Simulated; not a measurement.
Reactions of CH9BSSi2, SMILES `[SiH3]BCS[SiH3]`.

Gas-phase electronic energies from the program, PBE0-D4/def2-TZVP geometries. CCSD(T)/CBS adds triple-zeta CCSD(T) − MP2 to the extrapolated MP2 energy (def2 sets, frozen cores). This one scheme is used for every species. Functionals use def2-TZVPP. def2 core potentials past Kr. For Br, Ge, Sn outer-core shells are correlated without core-valence functions, which leaves a few kJ/mol of doubt a bond. Scalar relativity is left out up to krypton. One conformer a species, not always the lowest. Close contacts that the SMILES don't draw, and that count in the energies: S···B 2.10 Å in `B[Si](C)(F)S`.

```json
{"reaction": "`[SiH3]BCS[SiH3]` + `BS` → `BSCB[SiH3]` + `[SiH3]S`", "CCSD(T)/CBS(def2) (eV)": "-0.06"}
{"reaction": "`[SiH3]BCS[SiH3]` + `BBr` → `[SiH3]Br` + `BSCB[SiH3]`", "CCSD(T)/CBS(def2) (eV)": "-0.55"}
{"reaction": "`[SiH3]BCS[SiH3]` + `O[CH2][SnH2][OH]` → `OBCS[SiH3]` + `[OH][SnH2][CH2][SiH3]`", "CCSD(T)/CBS(def2) (eV)": "-2.97"}
{"reaction": "`[SiH3]BCS[SiH3]` + `C=[CH][AlH2]` → `[AlH2]/[CH]=C/B[SiH3]` + `CS[SiH3]`", "CCSD(T)/CBS(def2) (eV)": "-0.15"}
{"reaction": "`[SiH3]BCS[SiH3]` + `BS[CH2][GeH3]` → `BSCB[SiH3]` + `[SiH3]S[CH2][GeH3]`", "CCSD(T)/CBS(def2) (eV)": "0.02"}
{"reaction": "`[SiH3]BCS[SiH3]` + `B[Si](C)(F)S` → `C[Si](F)([SiH3])S` + `BSCB[SiH3]`", "CCSD(T)/CBS(def2) (eV)": "?"}
{"reaction": "`[SiH3]BCS[SiH3]` + `NC=O` → `O=CB[SiH3]` + `NCS[SiH3]`", "CCSD(T)/CBS(def2) (eV)": "?"}
{"reaction": "`[SiH3]BCS[SiH3]` + `BO[SiH](S)Cl` → `[SiH3]O[SiH](S)Cl` + `BSCB[SiH3]`", "CCSD(T)/CBS(def2) (eV)": "-0.23"}
{"reaction": "`[SiH3]BCS[SiH3]` + `C=C(N)O` → `C=C(O)B[SiH3]` + `NCS[SiH3]`", "CCSD(T)/CBS(def2) (eV)": "?"}
{"reaction": "`[SiH3]BCS[SiH3]` + HCl → `[SiH3]BCl` + `CS[SiH3]`", "CCSD(T)/CBS(def2) (eV)": "-0.94"}
```

Q: Fill in the missing values. (An estimate is asked.)

A: Computed: `[SiH3]BCS[SiH3]` + `B[Si](C)(F)S` → `C[Si](F)([SiH3])S` + `BSCB[SiH3]`: -0.67 eV; `[SiH3]BCS[SiH3]` + `NC=O` → `O=CB[SiH3]` + `NCS[SiH3]`: +1.25 eV; `[SiH3]BCS[SiH3]` + `C=C(N)O` → `C=C(O)B[SiH3]` + `NCS[SiH3]`: +0.22 eV.

Largest T1 diagnostic: 0.021, for `O=CB[SiH3]`.

Wall-clock times of runs on species here (2 to 14 atoms): PBE0-D4/def2-TZVPP single point (25 runs), 0.2 to 6 s each on 2 to 4 threads; PBE0-D4/def2-TZVP relaxation (25 runs), 0.65 s to 4.2 min each on 2 to 4 threads; PBE0-D4/def2-TZVP vibrational analysis (14 runs), 1.5 s to 5.4 min each on 2 to 4 threads; CCSD(T)/def2-TZVPP single point (25 runs), 0.25 s to 17 min each on 2 to 4 threads, plus one NVIDIA H100 GPU for one of the runs. They ran on various AMD EPYC, Arm Neoverse and Intel Xeon processors (where recorded). Some hosts and some GPUs were shared with other jobs. The program was a development build.
